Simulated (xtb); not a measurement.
HCl$_{2}$HfO, charge +1, singlet, geometry from GFN2-xTB (such geometries of metal compounds can be far from the true shape) (the multiplicity is a formal guess); GFN2-xTB (xtb).

A correct input:

xtb was given this input:
```
$ xtb mol.xyz --gfn 2 --chrg 1 --uhf 0 --json

# file mol.xyz
5

Hf     0.26280471    -0.17464589    -0.07919934
Cl    -1.76570135    -0.97875422     0.31701367
Cl    -0.15420920     1.91089525    -0.70771294
O      1.43090844    -0.32471141     1.33459555
H      2.26927275    -0.67420235     1.66747574
```

It converges to -14.81316 Eh.

Edit:
```diff
-$ xtb mol.xyz --gfn 2 --chrg 1 --uhf 0 --json
+$ xtb mol.xyz --gfn 2 --chrg 1 --uhf 0 --iterations 3 --json
```

Question: Predict the outcome of the edited job.

Answer: --iterations 3 is too few SCF cycles. The run doesn't converge: `-1- scf: Self consistent charge iterator did not converge`.

Edit:
```diff
-H      2.26927275    -0.67420235     1.66747574
+H     1.68241773   -0.42955869    1.43445961
```

Question: Predict the outcome of the edited job.

Answer: Atom 5 was placed far too close to atom 4. The run ends without an error, but with the wrong result: -10.05600 Eh against -14.81316 Eh for the correct input (4.76 Eh). Signs: gap 2.91 eV in place of 2.98 eV; gradient norm 28.901 Eh/bohr in place of 0.000 Eh/bohr.

Edit:
```diff
-$ xtb mol.xyz --gfn 2 --chrg 1 --uhf 0 --json
+$ xtb mol.xyz --gfn 2 --chrg 2 --uhf 0 --json
```

Question: What happens when this is run?

Answer: The charge was typed as 2. The run ends without an error, but with the wrong result: -14.07147 Eh against -14.81316 Eh for the correct input (465.4 kcal/mol). Signs: gap 3.67 eV in place of 2.98 eV; gradient norm 0.034 Eh/bohr in place of 0.000 Eh/bohr.

Edit:
```diff
-Hf     0.26280471    -0.17464589    -0.07919934
-Cl    -1.76570135    -0.97875422     0.31701367
-Cl    -0.15420920     1.91089525    -0.70771294
-O      1.43090844    -0.32471141     1.33459555
-H      2.26927275    -0.67420235     1.66747574
+Hf    0.49662893   -0.33003290   -0.14966506
+Cl   -3.33669197   -1.84957742    0.59906901
+Cl   -0.29141315    3.61106868   -1.33738363
+O     2.70402506   -0.61361563    2.52202008
+H     4.28830400   -1.27405779    3.15107247
```

Question: What happens when this is run?

Answer: Coordinates in bohr were typed where the program reads ångström. The run doesn't converge: `-1- scf: Self consistent charge iterator did not converge`.
